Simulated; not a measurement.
Geometry optimisation, DFT PBE-D3(BJ), scalar-relativistic, plane waves, PAW.

input.yaml

```yaml
crystal:
  lattice:
    - [7.36, 0.0, 0.0]
    - [-3.68, 6.373947, 0.0]
    - [0.0, 0.0, 15.9]
  atoms:
    - { symbol: Zr, position: [0.0, 0.0, 0.1540881] }
    - { symbol: S, position: [0.3333333, 0.1666667, 0.245283] }
    - { symbol: S, position: [0.1666667, 0.3333333, 0.0628931] }
    - { symbol: Zr, position: [0.0, 0.5, 0.1540881] }
    - { symbol: S, position: [0.3333333, 0.6666667, 0.245283] }
    - { symbol: S, position: [0.1666667, 0.8333333, 0.0628931] }
    - { symbol: Zr, position: [0.5, 0.0, 0.1540881] }
    - { symbol: S, position: [0.8333333, 0.1666667, 0.245283] }
    - { symbol: S, position: [0.6666667, 0.3333333, 0.0628931] }
    - { symbol: Zr, position: [0.5, 0.5, 0.1540881] }
    - { symbol: S, position: [0.8333333, 0.6666667, 0.245283] }
    - { symbol: S, position: [0.6666667, 0.8333333, 0.0628931] }
    - { symbol: "N", position: [0.6408469, 0.3188479, 0.2484277] }
    - { symbol: H, position: [0.7829127, 0.4241549, 0.272327] }
    - { symbol: H, position: [0.535711, 0.3551604, 0.272327] }
    - { symbol: H, position: [0.6039169, 0.1772285, 0.272327] }
basis:
  ecutwfc: 420.0
kpoints:
  mp_grid: { grid: [2, 2, 1] }
hamiltonian:
  xc: pbe
  dispersion: d3bj
scf:
  occupations: { method: gaussian, width: 0.02 }
  lower_state_search: "off"
relax:
  f_tol: 0.03
  max_steps: 60
  adjacent_minimum: "off"
```

Launched with:

```bash
$ dft run input.yaml --threads 2 --pin off --max-ram 5120MiB --backend cpu --events-out ev --progress --plain --runs-dir out
```

Question: Where does it end, and by what steps?

Answer: The run converged. The force dipped under the threshold on the way, but the program's further checks kept it going. Limits of this set-up: slab without dipole correction, a typed lattice constant that wasn't relaxed here. After 23 steps the energy has fallen by 9.423 eV; H15 moved furthest, 2.51 Å. The start is strongly strained (largest force component 10 eV/Å), so its close contacts needn't be bonds. Parted: S2–N13 (1.96 → 2.86 Å), S2–H15 (1.50 → 2.85 Å), Zr4–N13 (2.74 → 4.89 Å), Zr4–H14 (2.35 → 4.59 Å), Zr7–H16 (2.20 → 2.97 Å), Zr10–N13 (2.55 → 4.89 Å).

```
step  energy less start (eV)  largest force component (eV/Å)  accepted
   0                  0.0000                          10.001       yes
   1                 -3.4798                           5.153       yes
   2                 -5.0028                           1.845       yes
   3                 -5.9653                           1.791       yes
   4                 -6.7984                           1.328       yes
   5                 -7.4933                           0.738       yes
   6                 -7.8675                           0.440       yes
   7                 -8.1798                           0.367       yes
   8                 -8.4051                           0.307       yes
   9                 -8.6437                           0.264       yes
  10                 -8.7939                           0.288       yes
  11                 -8.9333                           0.210       yes
  12                 -9.0319                           0.268       yes
  13                 -9.1257                           0.258       yes
  14                 -9.2033                           0.420       yes
  15                 -9.2646                           0.519       yes
  16                 -9.3157                           0.504       yes
  17                 -9.3590                           0.324       yes
  18                 -9.3921                           0.249       yes
  19                 -9.4148                           0.070       yes
  20                 -9.4220                           0.016       yes
  21                 -9.4182                           0.243        no
  22                 -9.4226                           0.035       yes
  23                 -9.4228                           0.001       yes
```

```xyz
16
Lattice="7.3600 0.0000 0.0000 -3.6800 6.3739 0.0000 0.0000 0.0000 15.9000" Properties=species:S:1:pos:R:3
Zr -0.034 0.486 1.892
S 1.595 1.692 3.495
S -0.034 2.633 0.462
Zr -1.894 3.706 1.892
S -0.034 4.513 3.495
S -1.712 5.913 0.720
Zr 3.646 0.508 2.652
S 5.697 1.692 3.495
S 3.646 2.446 0.720
Zr 1.825 3.706 1.892
S 3.646 4.757 3.398
S 1.644 5.913 0.720
N 3.646 0.508 5.107
H 3.647 1.465 5.466
H 2.816 0.031 5.466
H 4.474 0.028 5.466
```

Whether the end is a true minimum wasn't checked by a vibrational analysis.

Time of the run: 110 s on 2 threads of Arm Neoverse V2, on a shared host, peak memory 1.1 GiB.
